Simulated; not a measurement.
The gradient vanishes at this geometry of CH4OZn, reached from a start meant as Zn(Me)(OH) (point group Cs).

```xyz
7

Zn    -0.5621     0.0951     0.0000
C      1.3602     0.0323     0.0000
H      2.4413    -0.0048     0.0000
H      0.9198    -0.9874     0.0000
H      0.9895     1.0792     0.0000
O     -2.3390     0.3179     0.0000
H     -2.8096    -0.5322     0.0000
```
Charge 0, spin multiplicity 1.

Problem. Minimum or saddle, according to PBE/def2-TZVP, restricted?

Solution. Saddle of order 3, 1373i, 512i, 251i cm⁻¹. Modes (cm⁻¹): 1373i, 512i, 251i, 135, 169, 546 (the lowest ones). The lowest imaginary mode moves mainly H4, H5. Stepping along it and relaxing lowers the energy by 72.0 kcal/mol: the short Zn–H4 contact of the shown geometry is lost, the intended Zn(Me)(OH) bonding results, and the point group is then C1 (not proven a minimum (small imaginary modes left: 12i cm⁻¹)). The drop is so large because the flat start held the four-coordinate carbon planar by symmetry; once out of the plane it becomes tetrahedral.
